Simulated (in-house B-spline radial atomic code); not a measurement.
The outermost shell (largest non-relativistic mean radius) with and without relativity; Dirac values are averaged over j. Computed with a B-spline radial code for spherical atoms: non-relativistic Hartree-Fock and Dirac-Hartree-Fock, averages of the configuration (point nuclei without relativity, finite nuclei with it).

| ion | configuration | outermost shell | radius non-relativistic (bohr) | radius Dirac (bohr) | radius change (%) | level non-relativistic (eV) | level Dirac (eV) | spin-orbit splitting (eV) |
| --- | --- | --- | --- | --- | --- | --- | --- | --- |
| Am | [Rn] 5f7 7s2 | 7s | 5.1311 | 4.4028 | -14.194 | -4.399 | -5.2049 | - |
| Cm | [Rn] 5f7 6d1 7s2 | ? | ? | ? | ? | ? | ? | ? |
| Bk | [Rn] 5f9 7s2 | 7s | 5.0462 | 4.2911 | -14.963 | -4.473 | -5.3401 | - |
| Cf | [Rn] 5f10 7s2 | ? | ? | ? | ? | ? | ? | ? |
| Es | [Rn] 5f11 7s2 | 7s | 4.9689 | 4.1843 | -15.791 | -4.542 | -5.4788 | - |
| Fm | [Rn] 5f12 7s2 | 7s | 4.9327 | 4.1322 | -16.228 | -4.575 | -5.5498 | - |
| Md | [Rn] 5f13 7s2 | 7s | 4.8978 | 4.0807 | -16.684 | -4.607 | -5.6223 | - |
| No | [Rn] 5f14 7s2 | 7s | 4.8642 | 4.0298 | -17.153 | -4.639 | -5.6962 | - |
| Lr | [Rn] 5f14 7s2 7p1 | 7p | 5.2528 | 5.2835 | 0.58434 | -4.155 | -3.8426 | 0.96421 |
| Rf | [Rn] 5f14 6d2 7s2 | 7s | 4.4116 | 3.4545 | -21.693 | -5.253 | -7.4442 | - |
| Db | [Rn] 5f14 6d3 7s2 | 7s | 4.2608 | 3.2784 | -23.057 | -5.473 | -8.0771 | - |
| Sg | [Rn] 5f14 6d4 7s2 | 7s | 4.1352 | 3.129 | -24.332 | -5.664 | -8.6771 | - |
| Bh | [Rn] 5f14 6d5 7s2 | 7s | 4.0274 | 2.998 | -25.559 | -5.833 | -9.2628 | - |
| Hs | [Rn] 5f14 6d6 7s2 | ? | ? | ? | ? | ? | ? | ? |
| Mt | [Rn] 5f14 6d7 7s2 | 7s | 3.8493 | 2.7739 | -27.937 | -6.124 | -10.431 | - |
| Ds | [Rn] 5f14 6d9 7s1 | 7s | 4.117 | 2.7152 | -34.05 | -5.393 | -10.841 | - |

(1) Fill in the row of Cm.

(2) Fill in the row of Cf.

(3) Fill in the row of Hs.

Results:

(1) outermost shell: 7s; radius non-relativistic (bohr): 4.8621; radius Dirac (bohr): 4.0816; radius change (%): -16.053; level non-relativistic (eV): -4.712; level Dirac (eV): -5.8968.

(2) outermost shell: 7s; radius non-relativistic (bohr): 5.0067; radius Dirac (bohr): 4.2373; radius change (%): -15.367; level non-relativistic (eV): -4.508; level Dirac (eV): -5.4089.

(3) outermost shell: 7s; radius non-relativistic (bohr): 3.9331; radius Dirac (bohr): 2.8806; radius change (%): -26.759; level non-relativistic (eV): -5.985; level Dirac (eV): -9.8456.

Timing: 32 timed runs behind this took 0.11 to 3.3 s of wall time each (median 1.1 s), on one thread (processor not recorded).
